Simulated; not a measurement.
Values are calculated unless marked as measured or tabulated.
Q: Species: Ac3+. Configuration: [Hg] 6p5.5 5f0.5 (fractional occupations, a model configuration). Level of theory: Dirac Kohn-Sham, PBEsol, spin-unpolarised, spherical densities, finite nucleus; open shells are shared between the two j in proportion to 2j + 1; Fermi nuclear charge, rms radius 5.6697 fm (a radial shooting solver on a logarithmic mesh with Libxc functionals). Some entries of the table are withheld. Estimate them.

orbital      occ.  eigenvalue (hartree)  <1/r> (bohr^-1)
1s1/2           2             -3922.768            115.6
2s1/2           2             -724.1320            29.02
2p1/2           2             -698.1584            29.00
2p3/2           4             -578.8038            21.93
3s1/2           2             -181.1193            10.59
3p1/2           2             -169.1855            10.51
3p3/2           4             -141.9356            8.647
3d3/2           4             -122.5675            8.551
3d5/2           6             -116.9425            8.162
4s1/2           2             -45.56006            4.534
4p1/2           2             -40.21650            4.427
4p3/2           4             -33.23271            3.784
4d3/2           4             -24.59016            3.600
4d5/2           6             -23.29496            3.463
4f5/2           6             -11.96531            3.180
4f7/2           8             -11.63907            3.129
5s1/2           2             -10.37694              (1)
5p1/2           2              -8.36045            1.869
5p3/2           4              -6.79039            1.634
5d3/2           4              -3.84237            1.402
5d5/2           6              -3.61541            1.352
6s1/2           2              -2.26396           0.8285
6p1/2     1.83333              -1.69843              (2)
6p3/2     3.66667              -1.44057              (3)
6d3/2           0              -0.77793           0.4702
5f5/2    0.214286              -0.76434           0.7811
6d5/2           0              -0.75321           0.4561
5f7/2    0.285714              -0.74568           0.7630
7s1/2           0              -0.74252           0.3676

A: 
(1) 5s1/2 <1/r> (bohr^-1): 1.982
(2) 6p1/2 <1/r> (bohr^-1): 0.7336
(3) 6p3/2 <1/r> (bohr^-1): 0.6457

Time and hardware: the run behind this took 0.22 s of wall time on one thread (processor not recorded).
